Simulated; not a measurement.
Born–Oppenheimer molecular dynamics of CH6Al2Cl2O (12 atoms, charge 0, multiplicity 1). It starts from a rough guess of a transition structure, not a stationary point.

Level of theory: UKS PBE0/STO-3G.

```
ensemble                      : NVE (velocity Verlet)
time step                     : 0.5 fs
steps asked                   : 150
starting velocities drawn for : 300 K
seed                          : 960692
```

Frames 2.5 fs apart, positions in Å.

Velocities at 10.0 fs (Å/ps):

```
Al 16.85 11.53 -1.28
O -22.93 25.54 -9.09
C 2.86 6.61 10.40
Cl -2.81 -2.80 3.38
Al -7.70 -16.46 3.38
Cl 5.33 -6.66 -4.99
H -11.49 -9.59 -8.74
H -18.61 2.26 23.07
H 13.12 3.95 -14.51
H 2.48 12.16 -0.01
H 22.58 -3.22 8.41
H -11.80 -25.20 12.64
```

```xyz
12
Properties=species:S:1:pos:R:3 time_fs=10.0 energy_less_start_eV=-2.224 T=2017
Al -0.880 -0.756 0.578
O 1.070 -0.348 0.645
C -1.185 -0.767 -1.325
Cl -1.596 -1.798 2.294
Al 1.447 1.522 0.531
Cl -1.003 1.683 1.133
H 1.575 1.926 -0.954
H 2.326 2.189 1.554
H 1.732 -1.063 0.716
H -0.611 -1.521 -1.860
H -0.783 0.198 -1.635
H -2.225 -0.810 -1.666
12
Properties=species:S:1:pos:R:3 time_fs=12.5 energy_less_start_eV=-2.609 T=2317
Al -0.835 -0.725 0.576
O 1.008 -0.283 0.623
C -1.179 -0.751 -1.298
Cl -1.603 -1.804 2.301
Al 1.426 1.480 0.539
Cl -0.988 1.665 1.120
H 1.539 1.889 -0.944
H 2.268 2.177 1.610
H 1.756 -1.037 0.681
H -0.604 -1.501 -1.857
H -0.733 0.198 -1.623
H -2.240 -0.869 -1.627
12
Properties=species:S:1:pos:R:3 time_fs=15.0 energy_less_start_eV=-2.861 T=2509
Al -0.788 -0.689 0.576
O 0.947 -0.225 0.603
C -1.174 -0.738 -1.271
Cl -1.608 -1.810 2.306
Al 1.402 1.440 0.546
Cl -0.970 1.643 1.105
H 1.494 1.833 -0.883
H 2.183 2.123 1.650
H 1.677 -0.908 0.639
H -0.601 -1.495 -1.834
H -0.722 0.207 -1.628
H -2.211 -0.899 -1.571
12
Properties=species:S:1:pos:R:3 time_fs=17.5 energy_less_start_eV=-2.403 T=2158
Al -0.742 -0.651 0.581
O 0.886 -0.175 0.586
C -1.165 -0.728 -1.247
Cl -1.611 -1.813 2.308
Al 1.376 1.405 0.554
Cl -0.950 1.619 1.090
H 1.456 1.779 -0.835
H 2.090 2.031 1.680
H 1.595 -0.791 0.598
H -0.603 -1.497 -1.784
H -0.768 0.213 -1.645
H -2.187 -0.892 -1.514
12
Properties=species:S:1:pos:R:3 time_fs=20.0 energy_less_start_eV=-1.737 T=1641
Al -0.705 -0.612 0.590
O 0.827 -0.135 0.573
C -1.151 -0.722 -1.224
Cl -1.613 -1.815 2.306
Al 1.347 1.380 0.563
Cl -0.928 1.593 1.074
H 1.440 1.751 -0.853
H 2.021 1.926 1.732
H 1.618 -0.803 0.555
H -0.600 -1.513 -1.726
H -0.849 0.224 -1.674
H -2.212 -0.865 -1.467
12
Properties=species:S:1:pos:R:3 time_fs=22.5 energy_less_start_eV=-1.022 T=1089
Al -0.683 -0.577 0.604
O 0.792 -0.121 0.563
C -1.141 -0.718 -1.202
Cl -1.611 -1.814 2.300
Al 1.317 1.370 0.572
Cl -0.907 1.568 1.058
H 1.450 1.746 -0.902
H 1.993 1.821 1.817
H 1.564 -0.791 0.508
H -0.591 -1.539 -1.681
H -0.927 0.237 -1.712
H -2.228 -0.839 -1.412
12
Properties=species:S:1:pos:R:3 time_fs=25.0 energy_less_start_eV=-0.842 T=952
Al -0.684 -0.549 0.622
O 0.792 -0.134 0.557
C -1.138 -0.715 -1.185
Cl -1.607 -1.810 2.291
Al 1.290 1.378 0.579
Cl -0.888 1.545 1.043
H 1.481 1.750 -0.908
H 1.989 1.713 1.898
H 1.461 -0.769 0.454
H -0.594 -1.552 -1.653
H -0.974 0.228 -1.741
H -2.207 -0.840 -1.342
12
Properties=species:S:1:pos:R:3 time_fs=27.5 energy_less_start_eV=-1.616 T=1547
Al -0.709 -0.529 0.644
O 0.818 -0.163 0.554
C -1.141 -0.713 -1.172
Cl -1.601 -1.804 2.277
Al 1.268 1.402 0.586
Cl -0.870 1.525 1.030
H 1.526 1.763 -0.849
H 1.985 1.604 1.927
H 1.491 -0.886 0.372
H -0.615 -1.544 -1.641
H -0.978 0.192 -1.754
H -2.200 -0.884 -1.272
12
Properties=species:S:1:pos:R:3 time_fs=30.0 energy_less_start_eV=-2.260 T=2046
Al -0.751 -0.519 0.668
O 0.870 -0.212 0.551
C -1.149 -0.714 -1.159
Cl -1.592 -1.796 2.261
Al 1.252 1.437 0.594
Cl -0.857 1.511 1.018
H 1.583 1.803 -0.771
H 1.974 1.515 1.903
H 1.521 -0.985 0.291
H -0.638 -1.538 -1.643
H -0.953 0.164 -1.762
H -2.227 -0.956 -1.221
12
Properties=species:S:1:pos:R:3 time_fs=32.5 energy_less_start_eV=-2.528 T=2253
Al -0.802 -0.517 0.693
O 0.940 -0.279 0.549
C -1.166 -0.720 -1.146
Cl -1.582 -1.785 2.242
Al 1.241 1.476 0.604
Cl -0.847 1.504 1.008
H 1.653 1.888 -0.736
H 1.973 1.472 1.869
H 1.490 -0.984 0.236
H -0.647 -1.552 -1.646
H -0.928 0.159 -1.768
H -2.237 -1.014 -1.204
12
Properties=species:S:1:pos:R:3 time_fs=35.0 energy_less_start_eV=-2.448 T=2190
Al -0.852 -0.524 0.717
O 1.004 -0.345 0.551
C -1.190 -0.733 -1.135
Cl -1.571 -1.772 2.221
Al 1.235 1.512 0.614
Cl -0.841 1.503 1.000
H 1.721 2.011 -0.733
H 1.995 1.486 1.874
H 1.541 -1.059 0.132
H -0.648 -1.565 -1.624
H -0.937 0.150 -1.750
H -2.226 -1.034 -1.230
12
Properties=species:S:1:pos:R:3 time_fs=37.5 energy_less_start_eV=-1.996 T=1843
Al -0.895 -0.538 0.736
O 1.060 -0.407 0.558
C -1.215 -0.751 -1.126
Cl -1.559 -1.760 2.201
Al 1.236 1.543 0.622
Cl -0.839 1.508 0.995
H 1.758 2.145 -0.705
H 2.026 1.555 1.910
H 1.615 -1.140 0.008
H -0.644 -1.567 -1.569
H -0.980 0.133 -1.708
H -2.248 -1.026 -1.300
```

Of the whole run (75 fs, mean temperature of the second half 1622 K): The conserved energy stayed within 0.51 meV per atom of its start (net change -0.32 meV per atom), so the integration is sound. The system heated up, since it started high on the potential surface and ran downhill. A run of 0.075 ps of so small a system gives no equilibrium averages. The orbitals stay closed-shell, which can raise the energy where a bond breaks towards radicals; this wasn't checked here. Limits of this set-up: minimal basis.

Time of the run: 15 min on 1 thread of Arm Neoverse V1, with other jobs on the host, peak memory 0.21 GiB.
